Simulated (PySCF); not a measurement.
Ga(H)3(OH2) (GaH5O), SMILES O.[GaH3] (of its parts, which are bonded in the computed structure), neutral, multiplicity 1.

Geometry: B3LYP-D3(BJ)/def2-TZVP.

All values below come from B3LYP-D3(BJ)/def2-TZVP run with PySCF.

Frequencies are harmonic and unscaled.

| mode | ν (cm⁻¹) | IR (km/mol) | moving atoms (share of kinetic energy) |
|---|---|---|---|
| 1 | 65 | 44.1 | H 98 % |
| 2 | 244 | 27.7 | O 72 %, Ga 21 % |
| 3 | 335 | 3.5 | H 100 % |
| 4 | 366 | 154.2 | H 96 % |
| 5 | 493 | 145.3 | H 86 %, O 13 % |
| 6 | 620 | 13.5 | H 91 % |
| 7 | 753 | 207.2 | H 97 % |
| 8 | 754 | 161.5 | H 98 % |
| 9 | 755 | 181.7 | H 97 % |
| 10 | 1617 | 94.9 | H 93 % |
| 11 | 1902 | 331.7 | H 98 % |
| 12 | 1910 | 162.1 | H 99 % |
| 13 | 1949 | 155.3 | H 99 % |
| 14 | 3766 | 50.4 | H 96 % |
| 15 | 3864 | 108.7 | H 93 % |
